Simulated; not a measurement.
A set of 12 reactions (group exchange), with CCSD(T)/CBS values in kJ/mol:

| reaction | ΔE |
| --- | --- |
| `C[Si](F)([SiH3])Cl` + BH₃ → `B[Si](C)(F)[SiH3]` + HCl | 129.5 |
| `CCc1cccc(C)c1` + `[OH][AlH][SiH3]` → `[CH3][Al]([OH])[SiH3]` + `Cc1cccc(C)c1` | -46.3 |
| `CC(=O)[SiH2][SiH3]` + `ClC1O[SiH2]1` → `[SiH3]C1(Cl)O[SiH2]1` + `CC(=O)[SiH3]` | 5.2 |
| `[CH3][GaH][SnH3]` + `C#CSS` → `[CH3][GaH][S]S` + `C#[C][SnH3]` | -100.1 |
| `FC1=C[SiH]1[GaH2]` + `C=C(C)O` → `C/C(O)=[CH]/[GaH2]` + `FC1=C[SiH2]1` | -2.6 |
| `C[SiH](F)SS` + `[SiH3]C1C=N1` → `C[SiH2]C1C=N1` + `F[SiH2]SS` | 11.0 |
| `N[SiH2][SiH2]N` + CH₄ → `C[SiH2][SiH2]N` + NH₃ | 47.1 |
| `OB(O)[O][InH2]` + CH₃NH₂ → `N[CH2][InH2]` + `OB(O)O` | 107.9 |
| `[I][GaH][CH]1CO1` + `CF` → `F[CH2][GaH][I]` + `C1CO1` | 13.8 |
| `CB[SiH2]OC` + `[CH3][SbH2]` → `CB[CH2][SbH2]` + `CO[SiH3]` | -66.9 |
| `CO/C(O)=C\C(=O)C(C)C` + `FC(F)F` → `CO/C(O)=C\C(=O)C(F)(F)F` + `CCC` | 39.7 |
| `[NH2][SnH]1[NH][SiH2]1` + `C=CC(=C)O` → `[OH][SnH]1[NH][SiH2]1` + `C=CC(=C)N` | -39.8 |

Gas-phase electronic energies from the program, PBE0-D4/def2-TZVP geometries. CCSD(T)/CBS adds triple-zeta CCSD(T) − MP2 to the extrapolated MP2 energy (def2 sets, frozen cores). This one scheme is used for every species. Double bonds are as drawn, so ΔE can hold a change between cis and trans. Functionals use def2-TZVPP. B3LYP here is the variant with VWN-RPA as its local correlation; programs differ in this. def2 core potentials past Kr. For Ga, I, In, Sb, Sn outer-core shells are correlated without core-valence functions, which leaves a few kJ/mol of doubt a bond. Scalar relativity is left out up to krypton. One conformer a species, not always the lowest. Close contacts that the SMILES don't draw, and that count in the energies: In···O 2.43 Å in `OB(O)[O][InH2]`.

**Question.** Give the mean, mean absolute and largest difference (level minus CCSD(T)/CBS, kJ/mol) for: PBE-D4, r2SCAN-D4, PBE0-D4, B3LYP-D4, ωB97M-V, B2PLYP, PBE0, B3LYP, HF/def2-TZVPP, SCS-MP2/def2-TZVPP, CCSD(T)/def2-TZVPP, HF/def2-QZVPP, HF/CBS(def2), CCSD/CBS(def2). (Estimate.)

**Answer.** Computed: 
| level | mean | mean absolute | largest |
| --- | --- | --- | --- |
| PBE-D4 | 0.3 | 9.7 | 27.4 |
| r2SCAN-D4 | 0.3 | 5.2 | 15.6 |
| PBE0-D4 | 1.1 | 7.2 | 18.8 |
| B3LYP-D4 | 1.1 | 5.1 | 15.8 |
| ωB97M-V | -0.4 | 3.4 | -7.0 |
| B2PLYP | 0.2 | 3.2 | 8.5 |
| PBE0 | 0.6 | 8.6 | 20.4 |
| B3LYP | 0.5 | 7.3 | 19.0 |
| HF/def2-TZVPP | 2.8 | 6.7 | 17.0 |
| SCS-MP2/def2-TZVPP | 0.0 | 3.5 | 7.8 |
| CCSD(T)/def2-TZVPP | -0.3 | 1.8 | 4.1 |
| HF/def2-QZVPP | 2.6 | 6.7 | 17.5 |
| HF/CBS(def2) | 2.6 | 6.7 | 17.6 |
| CCSD/CBS(def2) | 0.4 | 1.1 | 2.9 |

The largest T1 diagnostic in the set is 0.015, for `[OH][SnH]1[NH][SiH2]1` (customary mark 0.02).

CCSD(T)/CBS is a level of theory with its own doubt, and the functionals carry their triple-zeta basis error, so these figures describe this set and don't rank the functionals.

Wall-clock times of runs on species here (2 to 22 atoms): PBE-D4/def2-TZVPP single point (48 runs), 0.25 to 7.5 s each on 2 to 4 threads, plus one NVIDIA H100 GPU for 4 of the runs; B3LYP-D4/def2-TZVPP single point (48 runs), 0.25 to 7.5 s each on 2 to 4 threads, plus one NVIDIA H100 GPU for 4 of the runs; B97M-V/def2-TZVPP single point (42 runs), 0.7 to 13 s each on 2 to 4 threads, plus one NVIDIA H100 GPU for 4 of the runs; CCSD(T)/def2-QZVPP single point (9 runs), 0.95 to 44 s each on 2 to 4 threads, plus one NVIDIA H100 GPU for 3 of the runs; PBE0-D4/def2-TZVP relaxation (48 runs), 0.65 s to 1.8 min each on 2 to 4 threads, plus one NVIDIA H100 GPU for 5 of the runs; PBE0-D4/def2-TZVP vibrational analysis (39 runs), 1.5 s to 3.8 min each on 2 to 4 threads, plus one NVIDIA H100 GPU for one of the runs. They ran on various AMD EPYC, Arm Neoverse and Intel Xeon processors (where recorded). Some hosts and some GPUs were shared, and the program was a development build.
